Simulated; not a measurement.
The vanadium ion V4+, configuration [Ar] 4f1 (not the ground configuration). All-electron calculation, Dirac Kohn-Sham, PBE, spin-unpolarised, spherical densities, finite nucleus; open shells are shared between the two j in proportion to 2j + 1; Fermi nuclear charge, rms radius 3.6002 fm. Program: a radial shooting solver on a logarithmic mesh with Libxc functionals.

Spin-orbit splittings of the eigenvalues, e(l+1/2) - e(l-1/2), with zeta = 2 splitting/(2l+1) and mean radii in bohr:

| shell | occ. | splitting (eV) | zeta (eV) | <r> j=l-1/2 | <r> j=l+1/2 |
|---|---|---|---|---|---|
| 2p | 6 | 7.091 | 4.728 | 0.2721 | 0.2748 |
| 3p | 6 | 0.9657 | 0.6438 | 0.9398 | 0.9462 |
| 3d | 0 | 0.1127 | 0.04509 | 1.011 | 1.013 |
| 4p | 0 | 0.1782 | 0.1188 | 2.434 | 2.446 |
| 4f | 1 | 0.001199 | 0.0003426 | 3.368 | 3.368 |
| 5f | 0 | 0.0007309 | 0.0002088 | 6.054 | 6.054 |

Run time: the run behind this took 0.14 s (wall time) on one thread (processor not recorded).
